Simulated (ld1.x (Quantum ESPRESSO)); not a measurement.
**tellurium (Te): ultrasoft pseudisation with PBE, scalar-relativistic reference atom.**

ld1.x (Quantum ESPRESSO) 7.5 input, shortened:

```
&input
   title='Te', zed=52., rel=1, dft='PBE', iswitch=3,
   config='[Kr] 4d10 5s2 5p4'
 /
 &inputp
   pseudotype=3, tm=.true., lloc=-1, rcloc=1.30,
   nlcc=.true., new_core_ps=.true., rcore=1.20,
   which_augfun='PSQ', rmatch_augfun=1.20
 /
4
5S  1  0   2.00   0.00  1.10  1.50  0.0
5S  1  0   0.00   3.70  1.10  1.50  0.0
5P  2  1   4.00   0.00  1.75  2.20  0.0
5P  2  1   0.00  -0.10  1.75  2.20  0.0
 &test
   configts(1)='5s2 5p4'
 /
```

All-electron outer shells of the reference configuration (PBE, scalar-relativistic, ld1.x):

```
shell  level (eV)  outermost node (bohr)  outermost maximum (bohr)
   4p     -114.41                   0.38                      0.74
   4d      -41.65                   0.36                      0.81
   5s      -15.11                   0.91                      1.80
   5p       -5.95                   1.00                      2.17
```

**Question.** Does the generator finish with these settings?

**Answer.** No. ld1.x (Quantum ESPRESSO) 7.5 stopped with "chargeps: negative rho": the pseudo-density turned negative during the self-consistent test, most likely because a state had been found with a wrong node count and its wave set to zero before. Before that it printed "Warning: n=1, l=0 expected 0 nodes, found 1".

Cost: the calculation behind this lasted 0.17 s of wall time on one thread (processor not recorded).
